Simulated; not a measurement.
Reactions of C2H5F2NO (`COC(N)(F)F`).

Computed with an electronic-structure code on PBE0-D4/def2-TZVP structures; ΔE is electronic, products minus reactants. CCSD(T)/CBS adds triple-zeta CCSD(T) − MP2 to the extrapolated MP2 energy (def2 sets, frozen cores). This one scheme is used for every species, atoms too. Open shells (•) are unrestricted, without spin–orbit coupling. Spin–orbit coupling would lower the free atoms: a little for C, F, O. One conformer a species, not always the lowest.

Question: Order these by ΔE at CCSD(T)/CBS, lowest first. (Best estimate.)
A. `COC(N)(F)F` → `F[C]F` + `CON`
B. `COC(N)(F)F` → `NC(F)OCF`
C. `COC(N)(F)F` → `[CH2]` (triplet) + `NC(O)(F)F`
D. `COC(N)(F)F` → 2 C• + 2 F• + 5 H• + N• + O•
E. `COC(N)(F)F` + `SBS` → `CB(S)S` + `NC(O)(F)F`
F. `COC(N)(F)F` + H₂ → `COC(F)F` + NH₃
G. `COC(N)(F)F` + H₂O → `COC(N)(O)F` + H–F
H. `COC(N)(F)F` + H₂S → `NC(F)(F)S` + CH₃OH

Answer: E (-89.8 kJ/mol), F (-40.8 kJ/mol), G (-5.5 kJ/mol), B (+24.4 kJ/mol), H (+47.9 kJ/mol), C (+390.7 kJ/mol), A (+460.3 kJ/mol), D (+4238.7 kJ/mol).

Largest T1 diagnostic: 0.017, for `F[C]F`.

Wall-clock times of runs on species here: PBE0-D4/def2-TZVP vibrational analysis (14 runs), 0.15 s to 2.3 min each. They ran on 2 to 4 threads of various AMD EPYC, Arm Neoverse and Intel Xeon processors (where recorded), plus one NVIDIA H100 GPU for one of the runs. Some shared hosts and GPUs; development build.
